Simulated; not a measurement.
Values are calculated unless marked as measured or tabulated.
Lr51+, 52 electrons, occupied as [Kr] 4d10 4f6.

Code: a radial shooting solver on a logarithmic mesh with Libxc functionals. Model: scalar-relativistic Kohn-Sham, PBEsol, spin-polarised, spherical densities, finite nucleus; open shells are filled with parallel spins first (spin-orbit coupling, left out, can overturn this in heavy ions); Fermi nuclear charge, rms radius 5.95 fm (estimated from 0.836 A^(1/3) + 0.57 fm).

Energy parts (hartree):
part                       energy
total                 -35750.8286
kinetic                44822.3786
electron-nucleus      -88117.9945
Hartree                 8018.8553
exchange-correlation    -474.0680

Orbitals (lengths in bohr, moments of r in powers of bohr; <r^-3> diverges for s and p1/2; r(max) is where P^2 peaks):
orbital,occ.,eigenvalue (hartree),<r^2>,r(max),<r^-3>
1s up,1,-5736.394,0.0001869,0.006495,-
1s down,1,-5736.395,0.0001869,0.006495,-
2s up,1,-1192.802,0.002748,0.04016,-
2s down,1,-1192.782,0.002748,0.04016,-
2p up,3,-963.2024,0.002639,0.03566,78130
2p down,3,-963.1826,0.002639,0.03566,78130
3s up,1,-375.0095,0.01754,0.1146,-
3s down,1,-374.5984,0.01752,0.1145,-
3p up,3,-312.5905,0.01974,0.1203,20060
3p down,3,-312.1325,0.01971,0.1202,20110
3d up,5,-268.1296,0.01657,0.09887,1980
3d down,5,-267.7674,0.01653,0.09878,1986
4s up,1,-157.9967,0.07403,0.2491,-
4s down,1,-157.4115,0.07418,0.2492,-
4p up,3,-136.4628,0.08680,0.2693,6290
4p down,3,-135.9370,0.08703,0.2695,6257
4d up,5,-119.0742,0.08926,0.2679,603.1
4d down,5,-118.5499,0.08958,0.2682,599.2
4f up,6,-103.3584,0.07592,0.2215,148.2
4f down,0,-102.7200,0.07635,0.2219,147.7

The highest occupied level is 4f up at -2812.5 eV. Spin moment in Bohr magnetons: 6. The electron density at the nucleus is 1.776e+07 e/bohr^3 (large components only).

Timing: the calculation behind this took 0.2 s of wall time on one thread (processor not recorded).
